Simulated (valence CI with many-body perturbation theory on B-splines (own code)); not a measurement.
## Bh XXVII in brief

Calculated by valence CI with perturbative core correlation (CI+MBPT): three valence electrons over a frozen Dirac-Fock core [Xe] 4f14 5d10, radial functions for each j: 8 s, 8 p, 9 d, 9 f, 6 g, 3 h, 2 i, with the one-electron correlation potential Σ1 (screened to all orders), the two-electron term Σ2, the three-electron term Σ3, Breit, model QED; selected single and double excitations, second order for the rest (own B-spline code, finite nucleus).

The last digits are not significant, and no measured levels were compared; by estimate large intervals hold to a few tenths of a per cent, small ones and those within an open d or f shell to about a per cent. Core correlation moves these levels by up to 8100 cm⁻¹, and in measured spectra 5 to 20 % of such shifts remained as error; rates that hang on mixing are uncertain with them. The start configuration was taken from a lighter ion of the sequence.

Levels are named by their leading jj configuration (3d3/2^4 stands for four electrons in 3d with j = 3/2), which in mixed levels can hold well under half, so a name can repeat and another be missing.

Rates and lifetimes use the calculated energies. Strong lines usually hold to 10 to 20 %, long lifetimes can be off by a factor of two.

(1) What is the ground level?

(2) How well does LS coupling describe the low levels?

(3) Where does the other parity begin?

(4) What is the ionisation energy?

(5) Name the longest-lived excited levels whose lifetime is computed, and their main decay.

Answers

(1) (5f5/2^2 6s) J=7/2, composition 85 % 5f2 6s 4H + 14 % 5f2 6s 2G, g = 0.700.

(2) Among the lowest 20 levels the leading LS term, summed over configurations, holds 61 % on average. For single configurations the figures are 60 % in LS and 94 % in jj coupling. Terms mix most in the J = 9/2 level at 7.399 eV, where the leading one holds 35 %.

(3) At (5f5/2^3) J=9/2, 0.520 eV.

(4) 651.26 eV.

(5) (5f5/2^2 6s) J=3/2 at 1.793 eV lives 403 s, mostly by E2 to (5f5/2^2 6s) J=7/2; (5f5/2^3) J=9/2 at 0.520 eV lives 839 ms, mostly by E1 to (5f5/2^2 6s) J=7/2; (5f5/2^2 6s) J=5/2 at 2.597 eV lives 142 ms, mostly by M1 to (5f5/2^2 6s) J=3/2.

Cost: the calculation behind this needed 3.4 min (wall time) on one thread of Intel Xeon Platinum 8375C (Ice Lake). The host was shared with other jobs.
